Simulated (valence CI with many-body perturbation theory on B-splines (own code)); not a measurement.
# E1 transitions of Th⁷⁵⁺

Calculated by valence CI with perturbative core correlation (CI+MBPT): five valence electrons over a frozen Dirac-Fock core [Ne], a basis of 11 s, 11 p, 10 d, 8 f, 5 g, 2 h functions for each j, with the one-electron correlation potential Σ1 (screened to all orders), the two-electron term Σ2, the three-electron term Σ3, Breit, model QED; selected single and double excitations, second order for the rest, scaled by the run's own slope (own B-spline code, finite nucleus).

No measured spectrum was set against this ion. As an estimate, large intervals hold to a few tenths of a per cent, small ones and those within an open d or f shell to about a per cent. Among the levels kept, up to 3300 cm⁻¹ of a level comes from second order outside the variational space, and about a tenth of that is noise between levels of different J, which matters for small intervals.

Lines 151 to 200 of 591 in falling wavelength, among levels below 2787.2 eV, chosen from the strongest by gf and those to the six lowest levels. Wavelengths and rates use the calculated energies. Electric multipoles are in the length gauge, E1 and E2 with the static RPA response of the core. Weak lines are less certain than strong ones. Lines between different terms over intervals too small for the method are left out, as are lines whose strength nearly cancels. The highest levels of a list are the least certain.

Levels are named by their leading jj configuration (3d3/2^4 stands for four electrons in 3d with j = 3/2), which in mixed levels can hold well under half, so a name can repeat and another be missing. Letters in brackets count levels of one name in rising energy.

```
λ vac (nm)                               Upper                               Lower   A (s⁻¹)  S (a.u.)
     2.376  (3s^2 3p3/2 3d3/2 3d5/2) J=3/2 [c]      (3s^2 3p3/2^2 3d3/2) J=3/2 [b]  1.57e+11  4.17e-03
     2.375  (3s^2 3p1/2 3p3/2 3d5/2) J=5/2 [b]          (3s^2 3p1/2 3p3/2^2) J=5/2  3.03e+11  1.20e-02
     2.374          (3s 3p1/2^2 3d5/2^2) J=5/2  (3s 3p1/2^2 3p3/2 3d5/2) J=3/2 [a]  1.62e+11  6.41e-03
     2.374  (3s 3p1/2 3p3/2^2 3d5/2) J=3/2 [a]        (3s 3p1/2 3p3/2^3) J=3/2 [a]  6.31e+11  1.66e-02
     2.372  (3s^2 3p1/2 3d3/2 3d5/2) J=3/2 [b]  (3s^2 3p1/2 3p3/2 3d3/2) J=1/2 [b]  5.81e+11  1.53e-02
     2.370  (3s 3p1/2^2 3d3/2 3d5/2) J=5/2 [a]  (3s 3p1/2^2 3p3/2 3d3/2) J=3/2 [a]  5.98e+11  2.36e-02
     2.369  (3s 3p1/2^2 3p3/2 3d5/2) J=7/2 [a]          (3s 3p1/2^2 3p3/2^2) J=5/2  7.97e+11  4.18e-02
     2.367  (3s^2 3p1/2 3d3/2 3d5/2) J=5/2 [a]  (3s^2 3p1/2 3p3/2 3d3/2) J=5/2 [a]  3.41e+11  1.34e-02
     2.366  (3s^2 3p1/2 3d3/2 3d5/2) J=3/2 [a]  (3s^2 3p1/2 3p3/2 3d3/2) J=3/2 [a]  4.95e+11  1.30e-02
     2.366  (3s 3p1/2^2 3p3/2 3d5/2) J=3/2 [b]          (3s 3p1/2^2 3p3/2^2) J=1/2  6.00e+11  1.57e-02
     2.366  (3s 3p1/2 3p3/2^2 3d5/2) J=3/2 [d]        (3s 3p1/2 3p3/2^3) J=3/2 [b]  9.14e+11  2.39e-02
     2.359  (3s^2 3p1/2 3d3/2 3d5/2) J=3/2 [a]  (3s^2 3p1/2 3p3/2 3d3/2) J=1/2 [a]  3.25e+11  8.41e-03
     2.358  (3s 3p1/2 3p3/2^2 3d5/2) J=5/2 [b]        (3s 3p1/2 3p3/2^3) J=3/2 [a]  5.83e+11  2.26e-02
     2.357  (3s 3p1/2 3p3/2^2 3d5/2) J=5/2 [d]            (3s 3p1/2 3p3/2^3) J=5/2  7.19e+11  2.79e-02
     2.356  (3s^2 3p1/2 3p3/2 3d5/2) J=7/2 [b]          (3s^2 3p1/2 3p3/2^2) J=5/2  1.32e+12  6.82e-02
     2.354  (3s 3p1/2^2 3p3/2 3d5/2) J=5/2 [b]          (3s 3p1/2^2 3p3/2^2) J=3/2  1.08e+12  4.17e-02
     2.352          (3s 3p1/2^2 3d5/2^2) J=1/2  (3s 3p1/2^2 3p3/2 3d5/2) J=3/2 [b]  9.49e+11  1.22e-02
     2.351  (3s^2 3p3/2 3d3/2 3d5/2) J=1/2 [b]      (3s^2 3p3/2^2 3d3/2) J=3/2 [b]  9.81e+11  1.26e-02
     2.350          (3s 3p1/2^2 3d5/2^2) J=5/2  (3s 3p1/2^2 3p3/2 3d5/2) J=7/2 [a]  1.62e+11  6.24e-03
     2.350  (3s^2 3p3/2 3d3/2 3d5/2) J=5/2 [d]      (3s^2 3p3/2^2 3d3/2) J=3/2 [b]  8.46e+11  3.25e-02
     2.349          (3s^2 3p1/2 3d5/2^2) J=1/2      (3s^2 3p1/2 3p3/2 3d5/2) J=1/2  5.35e+11  6.85e-03
     2.345  (3s 3p1/2^2 3d3/2 3d5/2) J=3/2 [a]  (3s 3p1/2^2 3p3/2 3d3/2) J=1/2 [a]  5.44e+11  1.39e-02
     2.344      (3s 3p1/2^2 3d3/2 3d5/2) J=9/2      (3s 3p1/2^2 3p3/2 3d3/2) J=7/2  7.65e+11  4.86e-02
     2.341      (3s^2 3p1/2 3d3/2 3d5/2) J=1/2  (3s^2 3p1/2 3p3/2 3d3/2) J=1/2 [a]  8.03e+11  1.02e-02
     2.340          (3s^2 3p3/2^2 3d5/2) J=3/2                (3s^2 3p3/2^3) J=3/2  1.43e+12  3.63e-02
     2.340          (3s^2 3p1/2 3d5/2^2) J=9/2      (3s^2 3p1/2 3p3/2 3d5/2) J=9/2  4.12e+11  2.60e-02
     2.336  (3s^2 3p1/2 3d3/2 3d5/2) J=7/2 [b]  (3s^2 3p1/2 3p3/2 3d3/2) J=5/2 [b]  8.77e+11  4.42e-02
     2.335  (3s^2 3p3/2 3d3/2 3d5/2) J=5/2 [c]      (3s^2 3p3/2^2 3d3/2) J=3/2 [a]  1.02e+12  3.83e-02
     2.332  (3s 3p1/2 3p3/2^2 3d5/2) J=3/2 [e]        (3s 3p1/2 3p3/2^3) J=3/2 [b]  2.28e+11  5.72e-03
     2.332  (3s 3p1/2 3p3/2^2 3d5/2) J=5/2 [f]        (3s 3p1/2 3p3/2^3) J=3/2 [b]  1.42e+12  5.32e-02
     2.332          (3s^2 3p1/2 3d5/2^2) J=1/2  (3s^2 3p1/2 3p3/2 3d5/2) J=3/2 [b]  1.43e+12  1.79e-02
     2.329  (3s^2 3p3/2 3d3/2 3d5/2) J=7/2 [c]          (3s^2 3p3/2^2 3d3/2) J=5/2  1.40e+12  6.98e-02
     2.329  (3s 3p1/2^2 3d3/2 3d5/2) J=3/2 [a]  (3s 3p1/2^2 3p3/2 3d3/2) J=3/2 [a]  1.86e+11  4.65e-03
     2.326  (3s 3p1/2 3p3/2^2 3d5/2) J=7/2 [e]            (3s 3p1/2 3p3/2^3) J=5/2  1.39e+12  6.93e-02
     2.326          (3s 3p1/2^2 3d5/2^2) J=1/2      (3s 3p1/2^2 3p3/2 3d5/2) J=1/2  4.87e+11  6.04e-03
     2.324          (3s^2 3p1/2 3d5/2^2) J=3/2  (3s^2 3p1/2 3p3/2 3d5/2) J=5/2 [a]  2.71e+11  6.71e-03
     2.318  (3s 3p1/2 3p3/2^2 3d5/2) J=3/2 [e]            (3s 3p1/2 3p3/2^3) J=1/2  1.42e+12  3.49e-02
     2.317  (3s 3p1/2 3p3/2^2 3d5/2) J=3/2 [b]        (3s 3p1/2 3p3/2^3) J=3/2 [a]  6.02e+11  1.48e-02
     2.314          (3s^2 3p1/2 3d5/2^2) J=5/2  (3s^2 3p1/2 3p3/2 3d5/2) J=5/2 [a]  9.57e+11  3.51e-02
     2.312          (3s 3p1/2^2 3d5/2^2) J=5/2  (3s 3p1/2^2 3p3/2 3d5/2) J=5/2 [a]  9.23e+11  3.38e-02
     2.312  (3s^2 3p1/2 3p3/2 3d5/2) J=5/2 [b]          (3s^2 3p1/2 3p3/2^2) J=3/2  1.40e+12  5.14e-02
     2.312      (3s^2 3p3/2^2 3d5/2) J=5/2 [b]                (3s^2 3p3/2^3) J=3/2  2.00e+12  7.30e-02
     2.310  (3s^2 3p3/2 3d3/2 3d5/2) J=3/2 [c]          (3s^2 3p3/2^2 3d3/2) J=1/2  1.05e+12  2.57e-02
     2.309  (3s 3p1/2 3p3/2^2 3d5/2) J=5/2 [e]            (3s 3p1/2 3p3/2^3) J=5/2  6.00e+11  2.19e-02
     2.307  (3s^2 3p1/2 3p3/2 3d5/2) J=3/2 [b]          (3s^2 3p1/2 3p3/2^2) J=5/2  1.33e+11  3.23e-03
     2.305          (3s^2 3p1/2 3d5/2^2) J=3/2  (3s^2 3p1/2 3p3/2 3d5/2) J=3/2 [a]  1.11e+12  2.69e-02
     2.305          (3s 3p1/2^2 3d5/2^2) J=3/2  (3s 3p1/2^2 3p3/2 3d5/2) J=3/2 [a]  5.78e+11  1.40e-02
     2.297  (3s 3p1/2^2 3d3/2 3d5/2) J=7/2 [b]      (3s 3p1/2^2 3p3/2 3d3/2) J=7/2  1.03e+11  4.92e-03
     2.296  (3s^2 3p3/2 3d3/2 3d5/2) J=5/2 [c]          (3s^2 3p3/2^2 3d3/2) J=5/2  4.81e+11  1.73e-02
     2.295  (3s^2 3p3/2 3d3/2 3d5/2) J=3/2 [c]      (3s^2 3p3/2^2 3d3/2) J=3/2 [a]  5.37e+11  1.28e-02
```

The calculation behind this took 2.8 min of wall time on one thread of Arm Neoverse V1. The host was shared, so the time is rough.
